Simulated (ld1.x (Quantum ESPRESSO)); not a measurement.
## Logarithmic derivatives: C, PAW

ld1.x (Quantum ESPRESSO) 7.5 input, shortened:

```
&input
   title='C', zed=6., rel=1, dft='PBE', iswitch=3,
   config='[He] 2s2 2p1'
 /
 &inputp
   pseudotype=3, lpaw=.true., tm=.true., lloc=-1, rcloc=1.55,
   nlcc=.true., new_core_ps=.true., rcore=0.90,
   which_augfun='PSQ', rmatch_augfun_nc=.true.
 /
4
2S  1  0   2.00   0.00  0.95  1.05  0.0
2S  1  0   0.00  -1.30  0.95  1.05  0.0
2P  2  1   1.00   0.00  1.75  2.10  0.0
2P  2  1   0.00  -0.40  1.75  2.10  0.0
 &test
   configts(1)='2s2 2p1'
 /
```

The phase is arctan(r·u′/u) with u = r·R(r), unwrapped; energies in Ry, scanned from -4 to 5 Ry. A pole is an energy at which the radial function vanishes at the test radius. The pseudo phase is shifted by a multiple of π to meet the all-electron one at the reference energy, and phase errors are pseudo minus all-electron; the curves can meet again beyond the range given. Levels narrower than the energy grid can be missing from the lists of poles.

Task: For each channel, where are the poles, and over which energies does the pseudopotential scatter like the atom?

Result:

```json
{"channel": "s", "radius (bohr)": "2.29", "reference energy (Ry)": "-1.89", "poles, all-electron": "-1.34", "poles, pseudo": "-1.34, 4.08", "unbroken range about the reference energy with phases within 0.05 rad": "below 1.9", "phase error 1 Ry above the reference energy (rad)": "-0.000"}
{"channel": "p", "radius (bohr)": "2.29", "reference energy (Ry)": "-1.25", "poles, all-electron": "-0.72", "poles, pseudo": "-0.72", "unbroken range about the reference energy with phases within 0.05 rad": "the whole range", "phase error 1 Ry above the reference energy (rad)": "-0.000"}
```

Phases in the s channel:

```json
{"E (Ry)": "-4.00", "all-electron": "1.273", "pseudo": "1.273"}
{"E (Ry)": "-3.76", "all-electron": "1.252", "pseudo": "1.252"}
{"E (Ry)": "-3.52", "all-electron": "1.224", "pseudo": "1.224"}
{"E (Ry)": "-3.28", "all-electron": "1.186", "pseudo": "1.186"}
{"E (Ry)": "-3.04", "all-electron": "1.131", "pseudo": "1.131"}
{"E (Ry)": "-2.80", "all-electron": "1.041", "pseudo": "1.041"}
{"E (Ry)": "-2.56", "all-electron": "0.868", "pseudo": "0.868"}
{"E (Ry)": "-2.32", "all-electron": "0.435", "pseudo": "0.435"}
{"E (Ry)": "-2.08", "all-electron": "-0.555", "pseudo": "-0.555"}
{"E (Ry)": "-1.84", "all-electron": "-1.204", "pseudo": "-1.204"}
{"E (Ry)": "-1.60", "all-electron": "-1.446", "pseudo": "-1.446"}
{"E (Ry)": "-1.36", "all-electron": "-1.564", "pseudo": "-1.564"}
{"E (Ry)": "-1.12", "all-electron": "-1.637", "pseudo": "-1.637"}
{"E (Ry)": "-0.88", "all-electron": "-1.690", "pseudo": "-1.690"}
{"E (Ry)": "-0.64", "all-electron": "-1.734", "pseudo": "-1.734"}
{"E (Ry)": "-0.40", "all-electron": "-1.774", "pseudo": "-1.775"}
{"E (Ry)": "-0.16", "all-electron": "-1.814", "pseudo": "-1.815"}
{"E (Ry)": "0.08", "all-electron": "-1.857", "pseudo": "-1.857"}
{"E (Ry)": "0.32", "all-electron": "-1.905", "pseudo": "-1.905"}
{"E (Ry)": "0.56", "all-electron": "-1.962", "pseudo": "-1.964"}
{"E (Ry)": "0.80", "all-electron": "-2.036", "pseudo": "-2.038"}
{"E (Ry)": "1.04", "all-electron": "-2.134", "pseudo": "-2.139"}
{"E (Ry)": "1.28", "all-electron": "-2.275", "pseudo": "-2.284"}
{"E (Ry)": "1.52", "all-electron": "-2.486", "pseudo": "-2.504"}
{"E (Ry)": "1.76", "all-electron": "-2.805", "pseudo": "-2.841"}
{"E (Ry)": "2.00", "all-electron": "-3.229", "pseudo": "-3.284"}
{"E (Ry)": "2.24", "all-electron": "-3.645", "pseudo": "-3.704"}
{"E (Ry)": "2.48", "all-electron": "-3.950", "pseudo": "-4.003"}
{"E (Ry)": "2.72", "all-electron": "-4.150", "pseudo": "-4.197"}
{"E (Ry)": "2.96", "all-electron": "-4.282", "pseudo": "-4.327"}
{"E (Ry)": "3.20", "all-electron": "-4.374", "pseudo": "-4.420"}
{"E (Ry)": "3.44", "all-electron": "-4.441", "pseudo": "-4.492"}
{"E (Ry)": "3.68", "all-electron": "-4.492", "pseudo": "-4.557"}
{"E (Ry)": "3.92", "all-electron": "-4.532", "pseudo": "-4.629"}
{"E (Ry)": "4.16", "all-electron": "-4.565", "pseudo": "-4.795"}
{"E (Ry)": "4.40", "all-electron": "-4.592", "pseudo": "-7.296"}
{"E (Ry)": "4.64", "all-electron": "-4.615", "pseudo": "-7.641"}
{"E (Ry)": "4.88", "all-electron": "-4.636", "pseudo": "-7.710"}
```

Time and hardware: the calculation behind this took 1.9 s on one thread (processor not recorded).
